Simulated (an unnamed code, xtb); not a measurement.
## BH7NOP: which of two isomers lies lower

Structure X is `O[BH2-][NH2+]P`, a singlet and structure Y is `[NH3+][BH2-]PO`, a singlet. Both are isolated molecules in the gas phase, relaxed with B3LYP-D3(BJ)/def2-SVP; the shapes shown needn't be the lowest conformers.

X (Å):

```xyz
11

B     0.1141   -0.3159    2.1866
N    -0.7570   -0.4870    0.6897
O    -0.8541    0.0657    3.1524
P     0.1916   -1.4425   -0.5033
H    -1.0923   -0.6692    3.7254
H     0.6297   -1.4288    2.3102
H     0.8974    0.5763    1.8766
H    -1.6317   -0.9642    0.9228
H    -1.0027    0.4579    0.3865
H     1.3976   -0.7110   -0.3042
H    -0.1675   -0.6978   -1.6735
```

Y (Å):

```
atom    x (Å)    y (Å)    z (Å)
   B   0.3739  -2.4572   0.0586
   N  -0.8257  -2.8165  -0.9779
   O  -0.3745  -0.2247  -1.3264
   P   1.1371  -0.7870  -0.6696
   H  -1.2255  -1.8977  -1.2486
   H  -1.5531  -3.4047  -0.5676
   H  -0.4832  -3.2692  -1.8284
   H   1.1751  -3.3738   0.1037
   H  -0.1671  -2.2213   1.1265
   H   1.6534  -1.3122  -1.9089
   H  -0.4682   0.7229  -1.1743
```

Energies in hartree; the thermal terms are from B3LYP-D3(BJ)/def2-SVP harmonic frequencies (ideal gas, rigid rotor, one conformer each, 298.15 K, 1 atm) and include the zero-point energy:

|  | X | Y |
| --- | --- | --- |
| E, CCSD(T)/def2-SVP | −499.270192 | −499.261298 |
| E, MP2/def2-SVP | −499.201755 | −499.193573 |
| E, MP2/def2-TZVPP | −499.666294 | −499.661420 |
| zero-point energy | 0.083250 | 0.086016 |
| H(298 K) − E | 0.090641 | 0.093148 |
| G(298 K) − E | 0.053512 | 0.057081 |

Task: Correct the CCSD(T) difference for the basis set by the MP2 change, then work out ΔE, ΔE₀, ΔH and ΔG for X → Y in kJ/mol (1 Eh = 2625.50 kJ/mol) and the equilibrium ratio [Y]/[X].

Result: 1. Differences Y − X: CCSD(T) +0.008894, MP2 in the small set +0.008182, MP2 in the large set +0.004874 Eh.
2. ΔE = +0.008894 + (+0.004874 − (+0.008182)) = +0.005586 Eh = +14.67 kJ/mol.
3. ΔE₀ = ΔE + ΔZPE = +0.005586 + (+0.002766) Eh = +21.93 kJ/mol.
4. ΔH = ΔE + (+0.002507) Eh = +21.25 kJ/mol.
5. ΔG = ΔE + (+0.003569) Eh = +24.04 kJ/mol, so ΔS = (ΔH − ΔG)/T = −9.4 J/(mol K).
6. kT = 0.9442 mEh, so K = [Y]/[X] = exp(−ΔG/kT) = exp(−9.70) ≈ 6.2 × 10^−5.

Structure X is favoured at this temperature. An error of 4 kJ/mol in ΔG would change K by a factor of 5. Mirror images and further conformers aren't counted.

As drawn, Y has 1 B–P, 1 O–P, 1 N–H in place of 1 B–O, 1 N–P, 1 P–H.

Other levels gave ΔE = +18.8 (B3LYP-D3(BJ)/def2-SVP); +32.0 (HF/def2-SVP); +21.5 (MP2/def2-SVP); +23.4 (CCSD(T)/def2-SVP) kJ/mol. The correlated steps freeze 8 core orbitals. Programs: unnamed code.

The unnamed code was a development build.
